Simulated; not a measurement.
Cartesian coordinates in Å:
```
C 1.152 0.062 0.834
Si -0.534 -0.011 0.085
Br -2.084 -0.259 1.635
C -0.924 -0.271 -1.616
N -0.955 0.981 -1.321
H 1.380 -0.864 1.365
H 1.892 0.217 0.047
H 1.209 0.888 1.547
H -1.135 -0.743 -2.577
```

The species carries charge 0 and has multiplicity 1.

Task: List the r2SCAN/def2-TZVPP orbital energies in eV. (Estimate.)

Result: Computed: Occupied: -13122.08, -1792.23, -1695.31, -1526.07, -1526.01, -1526.01, -385.62, -274.57, -273.41, -234.97, -175.18, -175.00, -174.98, -142.58, -97.49, -97.44, -97.39, -69.02, -68.97, -68.96, -68.82, -68.82, -24.64, -20.38, -18.84, -14.85, -12.96, -11.27, -11.02, -10.60, -10.03, -9.38, -8.51, -8.08, -7.71, -5.63. Lowest empty: -1.88, -0.66, -0.13, 1.33, 1.74, 2.58, 2.73, 2.85.
